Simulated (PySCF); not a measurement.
Computed structure and properties of OsO2Cl2

System: OsO2Cl2 (singlet); start: displaced along the imaginary mode (C2). Method: PySCF 2.14.0, RKS r2SCAN, Os def2-SVP with ECP60, O def2-SVP, Cl def2-SVP; non-relativistic Hamiltonian with scalar-relativistic core potentials where named; density fitting; no spin-orbit coupling.

Input of the relaxation:

```python
mol = gto.M(atom='''
Os     0.21709     0.21709    -0.00000
O      1.89947    -0.00397     0.25000
O     -0.00397     1.89947    -0.25000
Cl    -2.10721     0.04848     0.10097
Cl     0.04848    -2.10721    -0.10097''',
    basis={'Os': 'def2-SVP', 'O': 'def2-SVP', 'Cl': 'def2-SVP'},
    ecp={'Os': 'def2-SVP'},
    charge=0, spin=0)
mf = dft.RKS(mol, xc='R2SCAN')
mf.grids.atom_grid = (50, 194)
mf = mf.density_fit()  # fitting sets: Os def2-universal-JKFIT, O def2-universal-JKFIT, Cl def2-universal-JKFIT
mf.conv_tol = 1e-08; mf.max_cycle = 55
mf.kernel(dm0)  # dm0: converged density of the start geometry
# quasi-Newton relaxation in Cartesian coordinates to a largest gradient under 0.00045 Eh/bohr, steps kept in the point group
```

Run from Python with OMP_NUM_THREADS=2; the lines above give its settings. Where DIIS fails, smearing, a level shift and second-order steps follow.
It took 45 s on 2 threads of Arm Neoverse V1, on a shared host, from the converged density of the start.

Course of the relaxation:

```json
{"step": "0", "energy above end (eV)": "1.3046", "largest force component within the symmetry (eV/Å)": "1.042"}
{"step": "1", "energy above end (eV)": "1.1543", "largest force component within the symmetry (eV/Å)": "0.415"}
{"step": "2", "energy above end (eV)": "0.8019", "largest force component within the symmetry (eV/Å)": "0.515"}
{"step": "3", "energy above end (eV)": "0.5997", "largest force component within the symmetry (eV/Å)": "1.713"}
{"step": "4", "energy above end (eV)": "0.4091", "largest force component within the symmetry (eV/Å)": "2.019"}
{"step": "5", "energy above end (eV)": "0.2985", "largest force component within the symmetry (eV/Å)": "2.010"}
{"step": "6", "energy above end (eV)": "0.1474", "largest force component within the symmetry (eV/Å)": "1.304"}
{"step": "7", "energy above end (eV)": "0.0525", "largest force component within the symmetry (eV/Å)": "0.720"}
{"step": "8", "energy above end (eV)": "0.0122", "largest force component within the symmetry (eV/Å)": "0.285"}
{"step": "9", "energy above end (eV)": "0.0005", "largest force component within the symmetry (eV/Å)": "0.035"}
{"step": "10", "energy above end (eV)": "0.0001", "largest force component within the symmetry (eV/Å)": "0.020"}
{"step": "11", "energy above end (eV)": "0.0000", "largest force component within the symmetry (eV/Å)": "0.013"}
```

Relaxed geometry (C2v):

```xyz
5

Os    0.2585    0.2585    0.0000
O     1.4522    0.1507    1.2003
O     0.1507    1.4522   -1.2003
Cl   -1.7820   -0.0256    0.9463
Cl   -0.0256   -1.7820   -0.9463
```

```json
{"contact": "Os1–O2 (O)", "Å": "1.696"}
{"contact": "Os1–O3 (O)", "Å": "1.696"}
{"contact": "Os1–Cl4 (Cl)", "Å": "2.267"}
{"contact": "Os1–Cl5 (Cl)", "Å": "2.267"}
```

On the finer grid (75, 302):

- HOMO: -6.71 eV
- LUMO: -5.33 eV
- Dipole about the centre of mass: 0.36 D
- Set of Mulliken populations of Os1 outside the core potential: s 2.53, p 6.39, d 6.02, f 0.13
- D3(BJ) dispersion energy (not in the energies): -0.045 eV

```tsv
atom	Mulliken (e)	Löwdin (e)	spin (e)
Os1	0.93	-0.16	0.00
O2	-0.30	-0.06	0.00
O3	-0.30	-0.06	0.00
Cl4	-0.17	0.14	0.00
Cl5	-0.17	0.14	0.00
```

No frequency check is given here. The steps kept the symmetry C2 of the start, so a lower state may lie off it.

Rigid scan of O along the line from its metal, all other atoms held (where the atom bridges, its other bond changes as well):

distance to O2 (Å), energy (eV) and a bar:
```
     1.40      4.362 ##############################
     1.50      1.582 ###########
     1.60      0.326 ##
     1.70      0.000 
     1.80      0.226 ##
     1.90      0.761 #####
     2.00      1.453 ##########
     2.15      2.592 ##################
```

Taking off one Cl (charge -1, singlet; the rest: singlet) in vacuum, both parts rigid, costs 10.58 eV; the small basis without counterpoise inflates it. Most of it is the attraction of opposite charges; other ways to part are cheaper, and one spin state was tried for the rest.

Rigid scan of Cl along the line from its metal, all other atoms held (where the atom bridges, its other bond changes as well):

```tsv
distance to Cl4 (Å)	energy (eV)
1.97	1.255
2.07	0.472
2.17	0.100
2.27	0.000
2.37	0.074
2.47	0.258
2.67	0.783
2.97	1.632
3.37	2.525
```

One start shape was tried, so this needn't be the lowest isomer.
